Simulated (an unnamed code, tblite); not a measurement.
Cost and result up the ladder for Ag(pzH)Me (C₄H₇AgN₂) (14 atoms). Total charge 0; singlet. Geometry: PBE-D4/def2-SVP.

Cartesian coordinates in Å:
```
Ag -0.450 0.637 -1.429
N 0.014 -0.210 0.517
C -0.753 -0.529 1.573
C 0.035 -1.060 2.621
C 1.340 -1.043 2.129
N 1.272 -0.528 0.873
H -1.835 -0.362 1.528
H -0.298 -1.409 3.603
H 2.292 -1.352 2.572
H 2.030 -0.365 0.208
C -0.852 1.441 -3.285
H -0.552 0.741 -4.093
H -0.306 2.396 -3.430
H -1.938 1.643 -3.386
```

The unnamed code on 4 threads of Intel Xeon on a shared host; xTB runs through tblite. Times are rough, summed over both states, and most runs start from the orbitals of an earlier one. PBE0-D4/def2-TZVP serves as the yardstick here, not as an exact answer. The other state is a triplet.

In the def2 sets Ag takes a core potential; there is no spin–orbit coupling. The xTB rows come from tblite. HOMO above LUMO, or a gap near zero within one spin, warns that the state may not be the lowest or that an electron is smeared out.

xTB has no spin-polarisation term.

```
              level  functions  vertical triplet (eV)  difference from PBE0-D4/def2-TZVP (eV)                                  remarks
           GFN1-xTB         47                   3.05                                   -1.34                                        –
r2SCAN-D4/def2-TZVP        268                   4.21                                   -0.17  gap within one spin near zero (triplet)
           GFN2-xTB         40                   3.87                                   -0.51                                        –
   PBE-D4/def2-TZVP        268                   4.25                                   -0.13  gap within one spin near zero (triplet)
  PBE0-D4/def2-TZVP        268                   4.38                                    0.00                                        –
```

Problem. Estimate how long each takes.

Solution. PBE-D4/def2-TZVP 14 s; r2SCAN-D4/def2-TZVP 22 s; PBE0-D4/def2-TZVP 24 s. On shared hardware such times vary by a factor of up to 3.
